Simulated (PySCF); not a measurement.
# [Ra(mal)]+ at several levels of theory

Computed with PySCF 2.14.0 (density fitting, no spin-orbit coupling) at the geometry relaxed with BP86:

```xyz
9
[Ra(mal)]+ (singlet)
Ra    0.0000    0.0000   -0.4174
O     1.4649    0.0000    1.6044
O    -1.4649    0.0000    1.6044
C     1.2545    0.0000    2.8727
C    -1.2545    0.0000    2.8727
C     0.0000    0.0000    3.5206
H     2.1612    0.0000    3.5232
H    -2.1612    0.0000    3.5232
H     0.0000    0.0000    4.6208
```

```tsv
level	basis	state	HOMO (eV)	gap (eV)	charge on Ra1 (e)	dipole about the centre of mass (D)	largest force component (eV/Å)
BP86	Ra CRENBL with ECP78, O def2-SVP, C def2-SVP, H def2-SVP	singlet	-9.32	3.19	1.43	3.84	0.00
wB97X	the same	singlet	-12.29	8.55	1.53	4.47	1.12
BLYP	the same	singlet	-9.04	2.87	1.41	3.81	0.26
TPSSh	the same	singlet	-9.59	3.93	1.49	4.04	0.48
BP86	Ra CRENBL with ECP78, O def2-TZVP, C def2-TZVP, H def2-TZVP	singlet	-9.42	3.17	1.59	3.86	0.34
BP86	Ra cc-pVDZ-X2C, O x2c-SVPall, C x2c-SVPall, H x2c-SVPall	singlet	-9.36	3.15	1.37	3.81	0.11
```

Charges are Mulliken's, which hang on the basis. The relaxation used the grid (50, 194), these runs (75, 302) or, all-electron (x2c bases, spin-free X2C Hamiltonian), (99, 590).

Task: What does HF with Ra CRENBL with ECP78, O def2-SVP, C def2-SVP, H def2-SVP give here?

Result: state singlet, HOMO (eV) -12.44, gap (eV) 8.74, charge on Ra1 (e) 1.67, dipole about the centre of mass (D) 4.40, largest force component (eV/Å) 2.51. Time: 3.2 s on 2 threads of Arm Neoverse V2 (shared host), from an already converged density.

In the first row's basis the gap widens with exact exchange: 2.9 to 3.2 eV for BLYP, BP86 (none); 3.9 eV for TPSSh (a fixed share); 8.5 to 8.7 eV for wB97X, Hartree–Fock (rising or full at long range).
